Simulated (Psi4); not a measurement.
C2H6N (SMILES [CH2]NC), doublet, at a GFN2-xTB geometry.

Here is a job for Psi4.
```
memory 2 GB

molecule mol {
0 2
  C    -0.109724   -0.156350    1.264401
  N     0.109822    0.484795    0.051864
  C    -0.005386   -0.280277   -1.163650
  H     0.066357    0.431351    2.145298
  H    -0.908013   -0.874956    1.279454
  H     0.911086    1.103266    0.064361
  H     0.818077   -0.993578   -1.305163
  H    -0.026171    0.400420   -2.014966
  H    -0.939436   -0.840302   -1.136534
}

set basis cc-pvdz
set reference uks

energy('pbe0')
print_variables()
```

**Question.** What does this run give for the number of basis functions, nuclear repulsion energy, <S^2>?

**Answer.** 
The number of basis functions is 72. The nuclear repulsion energy is 78.0554 Eh and the <S^2> comes out as 0.753.

The <S^2> belongs to the state on which the SCF converged, which isn't shown to be the lowest.
